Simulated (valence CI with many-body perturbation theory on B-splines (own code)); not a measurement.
## Bh XXXVII: fill in the table

Level of theory: valence CI with perturbative core correlation (CI+MBPT): three valence electrons over a frozen Dirac-Fock core [Xe] 4f14, radial functions for each j: 9 s, 9 p, 10 d, 8 f, 5 g, 3 h, 1 i, with the one-electron correlation potential Σ1, the two-electron term Σ2, the three-electron term Σ3, Breit, model QED; selected CI, second order for the rest (own B-spline code, finite nucleus).

No measured spectrum was set against this ion. As an estimate, large intervals hold to a few tenths of a per cent, small ones and those within an open d or f shell to about a per cent. Only levels of the ground parity were solved; by the run's estimate the other parity begins above the list, which can be wrong where configurations are misplaced.

| Level | E (eV) |
| --- | --- |
| (5d3/2^3) J=3/2 | 0.000 |
| (5d3/2^2 5d5/2) J=5/2 [a] | 27.780 |
| (5d3/2^2 5d5/2) J=3/2 | 29.352 |
| (5d3/2^2 5d5/2) J=9/2 | 30.992 |
| (5d3/2^2 5d5/2) J=1/2 | 31.009 |
| (5d3/2^2 5d5/2) J=7/2 | 31.012 |
| (5d3/2^2 5d5/2) J=5/2 [b] | ? |
| (5d3/2 5d5/2^2) J=7/2 [a] | 58.224 |
| (5d3/2 5d5/2^2) J=9/2 | 59.842 |
| (5d3/2 5d5/2^2) J=3/2 [a] | 60.965 |
| (5d3/2 5d5/2^2) J=1/2 | ? |
| (5d3/2 5d5/2^2) J=5/2 [a] | ? |
| (5d3/2 5d5/2^2) J=11/2 | ? |
| (5d3/2 5d5/2^2) J=5/2 [b] | ? |
| (5d3/2 5d5/2^2) J=7/2 [b] | 64.999 |
| (5d3/2 5d5/2^2) J=3/2 [b] | 70.915 |
| (5d5/2^3) J=9/2 | 90.252 |
| (5d5/2^3) J=3/2 | ? |
| (5d5/2^3) J=5/2 | 96.934 |

Levels are named by their leading jj configuration (3d3/2^4 stands for four electrons in 3d with j = 3/2), which in mixed levels can hold well under half, so a name can repeat and another be missing. Letters in brackets count levels of one name in rising energy.

(1) The levels stand in rising order. What does the calculation give for the missing energies?

Results:

(1) (5d3/2^2 5d5/2) J=5/2 [b] 37.954; (5d3/2 5d5/2^2) J=1/2 61.848; (5d3/2 5d5/2^2) J=5/2 [a] 61.990; (5d3/2 5d5/2^2) J=11/2 62.672; (5d3/2 5d5/2^2) J=5/2 [b] 64.968; (5d5/2^3) J=3/2 93.898.

Timing: the run behind this took 66 s (wall time) on one thread of Arm Neoverse V2. The host was shared, so the time is rough.
